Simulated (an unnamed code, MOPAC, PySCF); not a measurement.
Complex: H2O (SMILES O) (first 3 atoms) with C3H6O (SMILES CC(C)=O); geometry from B3LYP-D3(BJ)/def2-TZVP, rigid monomers moved along the line of their centres of mass till H2···O7 is 1.72 Å.
(charge 0, multiplicity 1):
```xyz
13

O     -0.71713     0.58541     0.45083
H     -0.62532    -0.06652     1.16800
H     -0.58809     0.09518    -0.36622
C      0.27082     1.30756     3.36225
C      0.10995    -0.18174     3.53061
C      0.46748    -0.75874     4.87744
O     -0.29384    -0.89479     2.63336
H      1.21579     1.64464     3.79289
H      0.20317     1.59088     2.31445
H     -0.52718     1.80842     3.91876
H      0.16377    -1.80113     4.93559
H      1.54897    -0.68709     5.02315
H      0.00148    -0.18244     5.67962
```

Interaction energies are E(AB) − E(A) − E(B) at the monomers' geometry in the complex; basis-set methods are counterpoise corrected. Rows marked so take none.

Cores are frozen in the correlated methods. Rows in 3-21G carry no dispersion term and start afresh at each structure. The state that PM6, PM7 reach isn't checked; PM7 holds dispersion and hydrogen-bond terms.

Programs: unnamed code (Gaussian orbitals); MOPAC for PM6, PM7 (differences of heats of formation); PySCF for 3-21G rows. Values without a source in brackets are computed.

```
level                       interaction energy (meV)
--------------------------  ------------------------
PM6                                           -216.1
PM7                                           -337.0
HF/3-21G (no counterpoise)                    -466.8
HF/aug-cc-pVDZ                                -121.3
r2SCAN/def2-TZVPPD                            -275.9
wB97X-V/def2-TZVPPD                           -263.9
wB97M-V/def2-TZVPPD                           -264.2
CCSD/aug-cc-pVDZ                              -177.0
CCSD(T)/aug-cc-pVDZ                                …
```

Q: Complete the blanks.

A: 
- CCSD(T)/aug-cc-pVDZ, interaction energy (meV): -194.7

The unnamed code is a first-principles code.
